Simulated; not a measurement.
The nuclear charge of the rutherfordium ion Rf2+ is varied continuously with 102 electrons held in [Rn] 5f14 7s2. All-electron calculation, scalar-relativistic Kohn-Sham, PBEsol, spin-polarised, spherical densities, point nucleus. Program: a radial shooting solver on a logarithmic mesh with Libxc functionals. By the Hellmann-Feynman theorem dE/dZ = E(electron-nucleus)/Z, the electronic potential at the nucleus. The scalar-relativistic energy here is not variational (the density holds large components alone), so the two differ by a part that grows with Z.

| Z | E (hartree) | E(electron-nucleus)/Z (hartree) | HOMO | e(HOMO) (eV) | <r> HOMO (bohr) |
|---|---|---|---|---|---|
| 103.6 | -38123.1129 | -959.075 | 7s | -16.697 | 2.936 |
| 103.8 | -38318.8186 | -962.643 | 7s | -18.532 | 2.872 |
| 104 | -38515.2735 | -966.225 | 7s | -20.417 | 2.813 |
| 104.2 | -38712.4808 | -969.822 | 7s | -22.353 | 2.758 |
| 104.4 | -38910.4439 | -973.434 | 7s | -24.337 | 2.706 |
| 104.6 | -39109.1660 | -977.062 | 7s | -26.369 | 2.657 |
| 104.8 | -39308.6508 | -980.704 | 7s | -28.447 | 2.611 |
| 105 | -39508.9017 | -984.363 | 7s | -30.571 | 2.567 |

The central difference of E at Z = 104 is -984.155 hartree, to compare with the third column; the second derivative is -18.8 hartree.

Run times: 8 timed runs behind this took 0.54 to 0.55 s of wall time each (median 0.54 s), on one thread (processor not recorded).
